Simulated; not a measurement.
`C[O][In]([Cl])[Br]` + HCl → `C[O][In]([Cl])[Cl]` + HBr  (ligand exchange at the In–Br bond)

Calculated with an electronic-structure code (gas phase, PBE0-D4/def2-TZVP geometries, no zero-point term in ΔE). CBS: MP2 limit from def2 TZ/QZ plus the TZ coupled-cluster correction, frozen cores. This one scheme is used for every species. Functionals use def2-TZVPP. Elements past krypton have def2 core potentials. For Br, In outer-core shells are correlated without core-valence functions, which leaves a few kJ/mol of doubt a bond. Scalar relativity is left out up to krypton. One conformer a species, not always the lowest.

Q: Is it downhill or uphill in electronic energy at CCSD(T)/CBS, and by how much? (An estimate is asked.)

A: the program gave: Uphill: ΔE = +22.2 kJ/mol.

Q: What do these levels give: r2SCAN-D4, ωB97M-V, r2SCAN, HF/def2-SVP, HF/def2-QZVPP, MP2/CBS(def2)? (Best estimate.)

A: The calculation gave: r2SCAN-D4 19.7, ωB97M-V 19.3, r2SCAN 19.6, HF/def2-SVP 14.7, HF/def2-QZVPP 20.2, MP2/CBS(def2) 23.8 kJ/mol.

Largest T1 diagnostic among the species: 0.015.

At CCSD(T), def2-SVP lies −4.8 kJ/mol from the extrapolated value and def2-TZVPP −1.8 kJ/mol. Leaving LDA and LC-ωPBE aside and taking each functional with its dispersion term where it has one, the values, not all of them listed here, spread over 6.0 kJ/mol, from B97M-V to PBE-QIDH.

Wall-clock times of runs on species here (2 to 8 atoms): PBE0-D4/def2-TZVPP single point (4 runs), 0.2 to 8 s each on 2 to 4 threads; PBE0-D4/def2-TZVP vibrational analysis (4 runs), 1.5 s to 2.4 min each on 2 to 4 threads, plus one NVIDIA H100 GPU for one of the runs. They ran on AMD EPYC 7R13 or Arm Neoverse V1 (where recorded). Some hosts and some GPUs were shared, and the program was a development build.
